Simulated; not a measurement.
Species: Mc. Configuration: [Rn] 5f14 6d10 7s2 7p3 (a chosen configuration; the ground configuration is not known). All-electron calculation, non-relativistic Kohn-Sham, PBE, spin-polarised, spherical densities, point nucleus; open shells are filled with parallel spins first (spin-orbit coupling, left out, can overturn this in heavy ions); relativity is left out, which matters for an element this heavy. Program: a radial shooting solver on a logarithmic mesh with Libxc functionals.

Normalised radial functions P(r) = r R(r), r in bohr:

```
   r/bohr * 7s up (the largest magnitude, 0.705, reaches the edge; | marks zero)
0.0009797                             |*
 0.001349                             |*
 0.001858                             |*
 0.002579                             | *
 0.003552                             | *
 0.004892                             | *
 0.006791                             | *
 0.009352                             | *
  0.01288                             |*
  0.01788                             *
  0.02462                           * |
   0.0339                          *  |
  0.04707                          *  |
  0.06481                             |*
  0.08926                             |    *
   0.1239                             |  *
   0.1706                         *   |
    0.235                       *     |
   0.3262                             |  *
   0.4492                             |        *
   0.6186                           * |
    0.852                *            |
    1.183                        *    |
    1.629                             |               *
    2.243                             |                          *
    3.114                             |                      *
    4.288                             |           *
    5.905                             |  *
    8.197                             |*
    11.29                             *
```

7s up: eigenvalue -10.691 eV, 6 radial nodes at r = 0.0166, 0.0605, 0.145, 0.301, 0.598, 1.28 bohr, <r> = 2.74 bohr, 90 % of the charge inside 3.95 bohr.

Timing: the run behind this took 0.4 s on one thread (processor not recorded).
